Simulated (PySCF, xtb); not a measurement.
B(H)(Cl)2(MeCN) (C2H4BCl2N), SMILES CC#N.ClBCl (of its parts, which are bonded in the computed structure), neutral, multiplicity 1. Atoms are numbered in the order given.

```xyz
10

B      0.7045     0.6118     0.0000
H      0.8139     1.8159     0.0000
Cl     1.3259    -0.1673    -1.5555
Cl     1.3259    -0.1673     1.5555
C     -3.3934    -0.2044     0.0000
C     -1.9746     0.0980     0.0000
N     -0.8487     0.3289     0.0000
H     -3.6461    -0.7898     0.8971
H     -3.9757     0.7292     0.0000
H     -3.6461    -0.7898    -0.8971
```

The structure is a stationary point at B3LYP-D3(BJ)/def2-SVP. The structure was generated by enumeration; whether it is a known compound was not checked.

Method: C-PCM-ωB97X/def2-SVP (PySCF).

The values are the electrostatic part of the solvation free energy, E(continuum) − E(gas) at the gas-phase geometry, in a cavity of scaled van der Waals radii (PySCF's table); cavitation and dispersion terms are not included. In vacuum the orbital gap is 10.70 eV. The dipole moment in vacuum is 9.49 D.

Computed values in water (ε = 78.36), N,N-dimethylformamide (ε = 37.22), benzene (ε = 2.27):
```json
[
 {"solvent": "water", "ε": "78.36", "ΔG(elec) (kcal/mol)": "-15.3", "dipole (D)": "11.43", "gap (eV)": "12.06"},
 {"solvent": "N,N-dimethylformamide", "ε": "37.22", "ΔG(elec) (kcal/mol)": "-15.0", "dipole (D)": "11.40", "gap (eV)": "12.04"},
 {"solvent": "benzene", "ε": "2.27", "ΔG(elec) (kcal/mol)": "-8.0", "dipole (D)": "10.51", "gap (eV)": "11.42"}
]
```

For comparison, GFN2-xTB/ALPB(water) (xtb, at the GFN2-xTB geometry, all terms of that model) gives -16.2 kcal/mol.
